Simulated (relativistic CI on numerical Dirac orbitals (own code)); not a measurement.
**No⁹⁰⁺: sensitivity of the levels to the model**

Base calculation: Dirac-Coulomb-Breit CI, orbitals from a KLI potential per configuration, model QED (radiative potential, 1s self-energy scaled to tabulated hydrogen-like ionisation energies), unscaled Slater integrals.

Configuration list (outside the closed core [Ne]): 3s2, 3s 3p, 3p2, 3s 3d, 3d2, 3p 3d, 3p 4s, 3s 4s, 3d 4s, 3s 4p, 3s 4d, 3s 4f, 3s 5s, 3s 5p, 4s2, 3s 5d. Levels of other configurations are missing.

Variants: (1) one mean potential for all configurations; (2) non-relativistic limit. Shifts of the energy above 3s2 1S_0, in eV, for the lowest level and the first level of each name with at least 55 % of one term (blank where a level changes its place among those of its configuration and J or its character, or is not in the variant):

```csv
Level,Base,Δ(1),Δ(2)
3s2 1S_0,0.00,0.00,0.00
3s 3p 3P°_0,241.78,+0.30,-77.77
3s 3p 3P°_1,267.43,+0.30,-103.42
3p2 3P_0,570.68,+0.64,-194.03
3s 3p 3P°_2,2063.72,+0.29,-1899.71
3s 3p 1P°_1,2120.03,+0.29,-1889.14
3p2 3P_1,2368.53,+0.58,-1991.88
3s 3d 3D_1,2384.09,-0.30,-1929.19
3p 3d 3F°_2,2640.66,+0.06,-2009.77
3s 3d 3D_3,2745.61,-0.31,-2290.71
3s 3d 1D_2,2771.08,-0.31,-2269.64
3p2 3P_2,4200.18,+0.55,-3823.52
3p2 1S_0,4230.59,+0.56,-3796.33
3p 3d 3P°_1,4501.98,+0.01,-3841.37
3p 3d 3P°_0,4502.22,+0.02,-3841.62
3d2 3F_2,4790.32,-0.43,-3871.93
3p 3d 3F°_4,4831.40,-0.02,-4200.51
3d2 3P_0,4832.74,-0.39,-3890.45
3p 3d 3D°_3,4874.28,-0.03,
3p 3d 1P°_1,4894.17,-0.03,-4180.96
3d2 3F_3,5145.99,-0.48,-4227.59
3d2 1G_4,5167.25,-0.47,
```

At this charge energies of transitions that change n are usually good to better than 1 %, and those within a shell (Δn = 0) to a few per cent.

Ionisation energy from the two ground configurations alone: base 15628.6 eV. The NIST ASD value (theoretical) is 15600 eV.

LS names give the leading component of a level, which can be under half, so a name can repeat, a term be missing and a line seem to break the LS rules.

Time and hardware: 3 timed runs behind this took 0.31 to 0.8 s of wall time each, on one thread (processor not recorded).
